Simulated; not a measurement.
Family: Ge29H36 with surface Ge-H replaced by Ge-F. Gas-phase values, no solvent. Each species was relaxed from one start; no search for lower structures was made at this level.

The numbers are results of PBE-D3(BJ)/def2-SVP, not measurements. All candidates: neutral, multiplicity 1.

```json
{
 "HOMO": "-6.11 eV",
 "HOMO–LUMO gap": "3.41 eV",
 "dipole_moment": "0.00 D"
}
```

Task: Say which member has these values.
A. Ge29H35(F)1 nanodot, groups spread as far apart as possible
B. Ge29H27(F)9 nanodot, groups spread as far apart as possible
C. Ge29H32(F)4 nanodot, groups spread as far apart as possible
D. Ge29H24(F)12 nanodot, groups spread as far apart as possible

Result: C, Ge29H32(F)4 nanodot, groups spread as far apart as possible. The others give Ge29H27(F)9 nanodot, groups spread as far apart as possible: -6.33 eV, 2.89 eV, 4.10 D; Ge29H35(F)1 nanodot, groups spread as far apart as possible: -5.95 eV, 3.60 eV, 1.99 D; Ge29H24(F)12 nanodot, groups spread as far apart as possible: -6.50 eV, 2.59 eV, 0.01 D
